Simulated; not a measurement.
Consider the substitution at a C–C bond: `CC(C)C=O` + `O[SiH](O)O[SiH3]` → `CO[SiH](O)O[SiH3]` + `CCC=O`.

Calculated with an electronic-structure code (gas phase, PBE0-D4/def2-TZVP geometries, no zero-point term in ΔE). CBS: MP2 limit from def2 TZ/QZ plus the TZ coupled-cluster correction, frozen cores. Each species was taken in one conformer, which may not be the lowest.

```tsv
species	MP2/def2-TZVPP energy (Eh)
`CC(C)C=O`	-231.99384
`O[SiH](O)O[SiH3]`	-807.25231
`CO[SiH](O)O[SiH3]`	-846.45149
`CCC=O`	-192.76766
```

Q: Work out ΔE.

A: ΔE = (-846.45149) + (-192.76766) − (-231.99384) − (-807.25231) = 0.02700 Eh = +16.9 kcal/mol. CCSD(T)/CBS gives +15.7 kcal/mol.

Largest T1 diagnostic among the species: 0.013.

In def2-TZVPP, CCSD(T) changes the Hartree–Fock value by +3.9 kcal/mol (the triples alone add +0.4 kcal/mol) and MP2 changes it by +5.5 kcal/mol.

Wall times of runs on species here: PBE0-D4/def2-TZVP vibrational analysis (3 runs), 49 s to 2.6 min each. They ran on 4 threads of Arm Neoverse V2 or Intel Xeon Platinum 8375C. Shared hosts; development build.
